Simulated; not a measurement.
All-electron atom: F in [He] 2s1 2p5 3s1 (not the ground configuration). Method: Dirac Kohn-Sham, PBE, spin-unpolarised, spherical densities, finite nucleus; open shells fill j = l - 1/2 first; Fermi nuclear charge, rms radius 2.8976 fm; computed with a radial shooting solver on a logarithmic mesh with Libxc functionals.

Unscreened Slater integrals over Kohn-Sham orbitals (eV). Large and small components are both included.

integral           value
F0(3s1/2,3s1/2)   5.4086
F0(3s1/2,2p3/2)   7.2452
G1(3s1/2,2p3/2)  0.36771
F0(3s1/2,2p1/2)   7.2460
G1(3s1/2,2p1/2)  0.36703
F0(3s1/2,2s1/2)   7.2522
G0(3s1/2,2s1/2)  0.27150
F0(2p3/2,2p3/2)   25.428
F2(2p3/2,2p3/2)   11.420
F0(2p3/2,2p1/2)   25.452
G2(2p3/2,2p1/2)   11.426
F0(2p3/2,2s1/2)   25.452
G1(2p3/2,2s1/2)   15.417
F0(2p1/2,2p1/2)   25.475
F0(2p1/2,2s1/2)   25.474
G1(2p1/2,2s1/2)   15.424
F0(2s1/2,2s1/2)   25.670

Time and hardware: the run behind this took 0.05 s of wall time on one thread (processor not recorded).
